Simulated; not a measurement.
A set of 12 reactions (redistribution), with CCSD(T)/CBS values in kJ/mol:

| reaction | ΔE |
| --- | --- |
| `C[BH][Al]([OH])[F]` + `C[SiH](N)N` → `[CH3][Al]([OH])[F]` + `CB[SiH](N)N` | 2.1 |
| `C[SiH](C)CCl` + `[F][Hf]([F])([F])[Cl]` → `C[SiH](Cl)CCl` + `[CH3][Hf]([F])([F])[F]` | 87.7 |
| `[F][Ga]([SiH3])[Cl]` + `N[SiH2]F` → `[NH2][Ga]([F])[Cl]` + `F[SiH2][SiH3]` | 71.6 |
| `[CH3][Al]([CH3])[SeH]` + `C=NC[SiH2]C` → `C=[N][Al]([CH3])[SeH]` + `CC[SiH2]C` | -77.5 |
| `[F][AlH][SbH2]` + `BC(=C)S` → `B[C](=C)[AlH][F]` + `[SH][SbH2]` | -20.4 |
| `[SiH3][SiH2][SeH]` + `CCB(F)S` → `FB(S)[SiH2][SiH3]` + `CC[SeH]` | 123.5 |
| `BC(B)[SiH3]` + `C=CN([SiH3])[SiH2]Cl` → `BN([SiH3])C=C` + `BC([SiH3])[SiH2]Cl` | -68.1 |
| `CC[C@@]12[C@H]3[C@H]4[C@H]5[C@@H]1[Hf]4532([CH3])([Cl])[O]C` + `C[N](C)[Zn][O][SiH3]` → `CC[C@@]12[C@H]3[C@H]4[C@H]5[C@@H]1[Hf]4532([CH3])([Cl])[N](C)C` + `C[O][Zn][O][SiH3]` | 55.3 |
| `F[Si]([SiH3])(Cl)Cl` + `OC[SiH2]Cl` → `O[Si](F)([SiH3])Cl` + `ClC[SiH2]Cl` | -53.3 |
| `[SiH3]C[CH2][GeH3]` + `N[SiH2][O][SnH3]` → `[SiH3][SiH2][O][SnH3]` + `NC[CH2][GeH3]` | 139.0 |
| `C=C[Se][GeH3]` + `N[Si](N)(O)[SiH3]` → `[SiH3][Se][GeH3]` + `C=C[Si](N)(N)O` | -122.5 |
| `BO[SiH](S)Cl` + `Cl[SiH2][GeH3]` → `S[SiH](Cl)Cl` + `BO[SiH2][GeH3]` | 12.6 |

Computed with an electronic-structure code on PBE0-D4/def2-TZVP structures; ΔE is electronic, products minus reactants. CCSD(T)/CBS is the MP2 limit (def2-TZVPP, def2-QZVPP) plus CCSD(T) − MP2 in def2-TZVPP, frozen cores. DFT in def2-TZVPP. B3LYP here is the variant with VWN-RPA as its local correlation; programs differ in this. Elements past krypton have def2 core potentials. For Ga, Ge, Hf, Sb, Se, Sn outer-core shells are correlated without core-valence functions, which leaves a few kJ/mol of doubt a bond. Scalar relativity is left out up to krypton. One conformer a species, not always the lowest.

Task: Give the mean, mean absolute and largest difference (level minus CCSD(T)/CBS, kJ/mol) for: r2SCAN-D4, PBE0-D4, B3LYP-D4, ωB97M-V, B2PLYP, r2SCAN, HF/def2-TZVPP, SCS-MP2/def2-TZVPP, CCSD/def2-TZVPP, CCSD(T)/def2-TZVPP, HF/def2-QZVPP, SCS-MP2/def2-QZVPP, HF/CBS(def2), MP2/CBS(def2). (An estimate is asked.)

Result: the program gave:
| level | mean | mean absolute | largest |
| --- | --- | --- | --- |
| r2SCAN-D4 | 2.3 | 3.8 | 6.6 |
| PBE0-D4 | 2.1 | 5.0 | -13.6 |
| B3LYP-D4 | 1.2 | 3.9 | 8.8 |
| ωB97M-V | 2.1 | 3.2 | 8.2 |
| B2PLYP | 0.8 | 2.7 | 7.7 |
| r2SCAN | 2.3 | 3.8 | 7.0 |
| HF/def2-TZVPP | -0.8 | 8.4 | -16.0 |
| SCS-MP2/def2-TZVPP | -0.3 | 1.9 | 4.6 |
| CCSD/def2-TZVPP | -0.4 | 2.1 | 3.5 |
| CCSD(T)/def2-TZVPP | -0.1 | 2.0 | -4.7 |
| HF/def2-QZVPP | -1.0 | 8.4 | -17.7 |
| SCS-MP2/def2-QZVPP | -0.4 | 2.1 | 6.5 |
| HF/CBS(def2) | -1.0 | 8.4 | -18.0 |
| MP2/CBS(def2) | 0.9 | 3.3 | 12.7 |

The largest T1 diagnostic in the set is 0.016, for `C[O][Zn][O][SiH3]` (customary mark 0.02).

CCSD(T)/CBS is a level of theory with its own doubt, and the functionals carry their triple-zeta basis error, so these figures describe this set and don't rank the functionals.

Wall times of runs on species here (5 to 31 atoms): PBE0-D4/def2-TZVPP single point (48 runs), 1.1 to 7.5 s each on 2 to 11 threads, plus one NVIDIA H100 GPU for 9 of the runs; r2SCAN-D4/def2-TZVPP single point (48 runs), 1.6 to 9.5 s each on 2 to 11 threads, plus one NVIDIA H100 GPU for 9 of the runs; B97M-V/def2-TZVPP single point (35 runs), 2.7 to 25 s each on 2 to 11 threads, plus one NVIDIA H100 GPU for 5 of the runs; MP2/def2-QZVPP single point (46 runs), 3.1 to 42 s each on 2 to 11 threads, plus one NVIDIA H100 GPU for 7 of the runs; PBE0-D4/def2-TZVP relaxation (48 runs), 8.5 s to 2.7 min each on 2 to 11 threads, plus one NVIDIA H100 GPU for 9 of the runs; PBE0-D4/def2-TZVP vibrational analysis (33 runs), 34 s to 9.6 min each on 2 to 4 threads, plus one NVIDIA H100 GPU for 3 of the runs. They ran on various AMD EPYC, Arm Neoverse and Intel Xeon processors (where recorded). Some hosts and some GPUs were shared with other jobs. The program was a development build.
